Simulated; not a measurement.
A set of 12 reactions (isomerisation), with CCSD(T)/CBS values in kJ/mol:

| reaction | ΔE |
| --- | --- |
| `BCCN` → `CBNC` | -194.9 |
| `CC#C[SiH2]Cl` → `[SiH3]C1=CC1Cl` | 247.9 |
| `NC1C[SiH2]1` → `C/C=N\[SiH3]` | -106.1 |
| `CB(C)N[SiH3]` → `CBN[SiH2]C` | -3.2 |
| `CC(Cl)BN` → `CB(Cl)CN` | 12.6 |
| `[F][Ge]1([Cl])[CH]=[CH]1` → `F[C]1=[C](Cl)[GeH2]1` | 257.9 |
| `FCC([SiH3])Cl` → `FCC[SiH2]Cl` | -169.5 |
| `C/C=N\[SiH2]Cl` → `C=C[SiH](N)Cl` | -63.0 |
| `CB(F)O[SiH3]` → `B[SiH](F)OC` | 276.1 |
| `N[CH]([SiH3])[GeH3]` → `N[SiH2][CH2][GeH3]` | -150.0 |
| `CB(C)N[SiH3]` → `CNB(C)[SiH3]` | 133.0 |
| `C[B]([GaH2])CO` → `[BH2][GaH][O]CC` | -11.9 |

Gas-phase electronic energies from the program, PBE0-D4/def2-TZVP geometries. CCSD(T)/CBS adds triple-zeta CCSD(T) − MP2 to the extrapolated MP2 energy (def2 sets, frozen cores). Double bonds are as drawn, so ΔE can hold a change between cis and trans. DFT in def2-TZVPP. B3LYP here is the variant with VWN-RPA as its local correlation; programs differ in this. For Ga, Ge outer-core shells are correlated without core-valence functions, which leaves a few kJ/mol of doubt a bond. Scalar relativity is left out up to krypton. One conformer a species, not always the lowest. Close contacts that the SMILES don't draw, and that count in the energies: O···Ga 2.33 Å in `C[B]([GaH2])CO`.

Problem. Give the mean, mean absolute and largest difference (level minus CCSD(T)/CBS, kJ/mol) for: PBE-D4, r2SCAN-D4, B3LYP-D4, ωB97X-V, B2PLYP, PBE0, B3LYP, HF/def2-TZVPP, SCS-MP2/def2-TZVPP, HF/def2-QZVPP, MP2/def2-QZVPP, SCS-MP2/def2-QZVPP, HF/CBS(def2), CCSD/CBS(def2). (Estimate.)

Solution. The calculation gave: 
| level | mean | mean absolute | largest |
| --- | --- | --- | --- |
| PBE-D4 | -2.8 | 13.7 | -40.3 |
| r2SCAN-D4 | -0.8 | 7.1 | -18.0 |
| B3LYP-D4 | -2.2 | 6.0 | -18.8 |
| ωB97X-V | -1.1 | 5.4 | -18.7 |
| B2PLYP | -0.9 | 4.5 | -11.4 |
| PBE0 | -1.6 | 9.8 | -24.4 |
| B3LYP | -2.5 | 6.2 | -18.9 |
| HF/def2-TZVPP | -0.4 | 13.7 | -44.6 |
| SCS-MP2/def2-TZVPP | 0.5 | 4.2 | -10.9 |
| HF/def2-QZVPP | -0.6 | 14.2 | -45.0 |
| MP2/def2-QZVPP | 1.4 | 4.2 | 9.0 |
| SCS-MP2/def2-QZVPP | 0.4 | 4.2 | -10.6 |
| HF/CBS(def2) | -0.6 | 14.3 | -45.1 |
| CCSD/CBS(def2) | 0.1 | 2.1 | 4.7 |

The largest T1 diagnostic in the set is 0.014, for `[BH2][GaH][O]CC` (customary mark 0.02).

CCSD(T)/CBS is a level of theory with its own doubt, and the functionals carry their triple-zeta basis error, so these figures describe this set and don't rank the functionals.

Wall-clock times of runs on species here (7 to 15 atoms): PBE-D4/def2-TZVPP single point (23 runs), 0.9 to 7.5 s each on 2 to 4 threads, plus one NVIDIA H100 GPU for 2 of the runs; B3LYP-D4/def2-TZVPP single point (23 runs), 1.6 to 9 s each on 2 to 4 threads, plus one NVIDIA H100 GPU for 2 of the runs; MP2/def2-QZVPP single point (23 runs), 3.7 to 42 s each on 2 to 4 threads, plus one NVIDIA H100 GPU for 2 of the runs; PBE0-D4/def2-TZVP vibrational analysis (14 runs), 88 s to 4.8 min each on 2 to 4 threads, plus one NVIDIA H100 GPU for one of the runs. They ran on various AMD EPYC, Arm Neoverse and Intel Xeon processors (where recorded). Some hosts and some GPUs were shared, so the times are rough. The program was a development build.
